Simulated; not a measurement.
The radon ion Rn72+, 14 electrons, occupied as [Ne] 3s2 3p2.

All-electron calculation, Dirac Kohn-Sham, BLYP, spin-unpolarised, spherical densities, finite nucleus; open shells fill j = l - 1/2 first; Fermi nuclear charge, rms radius 5.6915 fm. Program: a radial shooting solver on a logarithmic mesh with Libxc functionals.

Energy parts (eV):
part                       energy
total                  -462863.17
kinetic                 575604.43
electron-nucleus      -1070492.09
Hartree                  37320.87
exchange-correlation     -5296.37

Orbitals (lengths in bohr, moments of r in powers of bohr):
| orbital | occ. | eigenvalue (eV) | <r> | small-component weight |
|---|---|---|---|---|
| 1s1/2 | 2 | -104920.5 | 0.01504 | 1.09e-01 |
| 2s1/2 | 2 | -24167.39 | 0.06184 | 2.59e-02 |
| 2p1/2 | 2 | -23584.53 | 0.05041 | 2.59e-02 |
| 2p3/2 | 4 | -20766.20 | 0.05952 | 2.26e-02 |
| 3s1/2 | 2 | -9774.177 | 0.1509 | 1.02e-02 |
| 3p1/2 | 2 | -9561.520 | 0.1408 | 1.01e-02 |
| 3p3/2 | 0 | -8798.434 | 0.1544 | 9.25e-03 |
| 3d3/2 | 0 | -8531.124 | 0.1314 | 8.99e-03 |
| 3d5/2 | 0 | -8357.640 | 0.1356 | 8.77e-03 |
| 4s1/2 | 0 | -5227.890 | 0.2849 | 5.22e-03 |

The highest occupied level is 3p1/2 at -9561.5 eV. For comparison, the ionisation energy in NIST's Atomic Spectra Database is 9610 eV (theoretical). In exact Kohn-Sham theory the highest level is minus the ionisation energy, but local and semilocal functionals leave it too shallow, through self-interaction and a potential that decays too fast; potentials with the right tail come closer. Summed over all electrons, <r^2> = 0.1319 bohr^2, which gives a Langevin (diamagnetic) susceptibility term of -0.104 x 10^-6 cm^3/mol. The density falls to 0.001 e/bohr^3 at r = 0.46 bohr. The electron density at the nucleus is 3.757e+06 e/bohr^3.

Beside tabulated values, note that spin-unpolarised runs miss the spin-polarisation part of the exchange energy of open shells.

The calculation behind this needed 0.05 s on one thread (processor not recorded).
